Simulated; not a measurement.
Q: Spin polarisation of the 2p3 shell in N. Start: [He] 2s2 2p(up 1.5, down 1.5); electrons of 2p are moved from spin down to spin up, other shells keep equal spins. Method: scalar-relativistic Kohn-Sham, PBE, spin-polarised, spherical densities, point nucleus; computed with a radial shooting solver on a logarithmic mesh with Libxc functionals. Estimate the energy gained and the exchange splitting at a moment of 3 Bohr magnetons.

A: At moment 3 the spin-polarisation energy is -3.122 eV and the 2p exchange splitting 4.169 eV, that is 1.390 eV per Bohr magneton; E = -I m^2/4 would give I = 1.388 eV.

Timing: of two timed runs behind this, the shorter needed 0.1 s of wall time and the longer 0.11 s, on one thread (processor not recorded).
